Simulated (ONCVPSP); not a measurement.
neptunium (Np): ONCV pseudisation with PBEsol, scalar-relativistic reference atom.

* Element: neptunium
* Generator: ONCVPSP 4.0.1
* Type: optimised norm-conserving Vanderbilt (ONCV)
* Functional: PBEsol
* Relativity: scalar-relativistic
* Frozen core: [Rn]
* Valence charge: 7
* Reference configuration: 5f4 6d1 7s1 (charge +1)
* Partial waves: 7s: rc 3.25 bohr, ncon 3, nbas 6, qcut 2.6 1/bohr, 1 projector; p scattering state at 0.07 Ha: rc 3.30 bohr, ncon 4, nbas 7, qcut 2.9 1/bohr, 1 projector; 6d: rc 4.00 bohr, ncon 4, nbas 9, qcut 4 1/bohr, 2 projectors, debl 3.7 Ha; 5f: rc 1.90 bohr, ncon 5, nbas 9, qcut 7.8 1/bohr, 2 projectors, debl 3.4 Ha
* Local potential: polynomial inside 1.90 bohr (lpopt 3, dvloc0 6 Ha)
* Core correction: Teter function fitted to the true core (icmod 2), fcfact 0.55

All-electron outer shells of the reference configuration (PBEsol, scalar-relativistic, ld1.x):

```csv
shell,level (eV),outermost node (bohr),outermost maximum (bohr)
6p,-30.20,0.87,1.58
5f,-10.45,0.43,1.02
7s,-9.48,1.70,3.25
6d,-7.93,1.05,2.29
```

(1) Does the generator finish with these settings?

Results:

(1) No. ONCVPSP 4.0.1 stopped with "ERROR pspot: first pseudo wave function has node, program will stop": the optimised pseudo-wave of the first projector has a node, so the radial equation cannot be inverted for a potential. It happened in the s channel.

Timing: the ONCVPSP run behind this lasted 0.56 s of wall time on one thread (processor not recorded).
